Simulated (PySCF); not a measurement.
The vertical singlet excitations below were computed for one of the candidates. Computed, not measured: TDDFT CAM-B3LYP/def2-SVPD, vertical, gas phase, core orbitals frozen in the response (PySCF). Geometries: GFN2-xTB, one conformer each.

```
state  E (eV)  λ (nm)       f
   S1    5.60   221.4  0.0011
   S2    5.64   219.7  0.0000
   S3    5.88   210.8  0.0026
   S4    5.89   210.5  0.0000
   S5    6.20   200.1   0.017
   S6    6.55   189.3  0.0009
   S7    7.39   167.7  0.0009
   S8    7.49   165.6  0.0011
```

Orbital energies (eV): HOMO-3 -10.03, HOMO-2 -9.65, HOMO-1 -9.56, HOMO -9.46, LUMO 0.20, LUMO+1 0.43, LUMO+2 0.72.

Question: Which structure fits?
A. `N#CCC[C@@H](F)[SiH3]`
B. `C#C[C@@H]1[SiH2][SiH2]C=C1F`
C. `FCC#C[SiH2]C#C[SiH3]`
D. `C[C@H](F)C[SiH2]C#N`

Answer: C. Its S1, at 5.60 eV, is the lowest among the candidates; the nearest of the others has S1 at 6.19 eV. S1 is HOMO→LUMO (48%), HOMO→LUMO+2 (17%), HOMO-2→LUMO (15%). Löwdin shares by element: HOMO carbon 70% or more (atoms not listed hold the other 30%); LUMO carbon 44% or more, silicon 14% or more (atoms not listed hold the other 42%). At the same level the other candidates give, for their lowest levels:
- `N#CCC[C@@H](F)[SiH3]`: 7.84 eV (f 0.001); 7.91 eV (f 0.027); 8.18 eV (f 0.010); 8.22 eV (f 0.010); 8.31 eV (f 0.004); T1 6.53 eV; HOMO -10.12, LUMO 0.86 eV
- `C[C@H](F)C[SiH2]C#N`: 7.22 eV (f 0.000); 7.53 eV (f 0.014); 7.53 eV (f 0.006); 8.36 eV (f 0.031); 8.43 eV (f 0.040); T1 6.01 eV; HOMO -10.59, LUMO 0.59 eV
- `C#C[C@@H]1[SiH2][SiH2]C=C1F`: 6.19 eV (f 0.010); 6.43 eV (f 0.037); 6.56 eV (f 0.042); 6.66 eV (f 0.003); 6.73 eV (f 0.003); T1 4.36 eV; HOMO -8.87, LUMO 0.48 eV
Triplets come from the Tamm–Dancoff approximation.

Time and hardware: 4 timed runs behind this (TDDFT CAM-B3LYP/def2-SVPD; inputs of 15 atoms) took 88 s to 2 min of wall time each, on one thread of AMD EPYC or Arm Neoverse N1. The hosts were shared, so the times are rough.
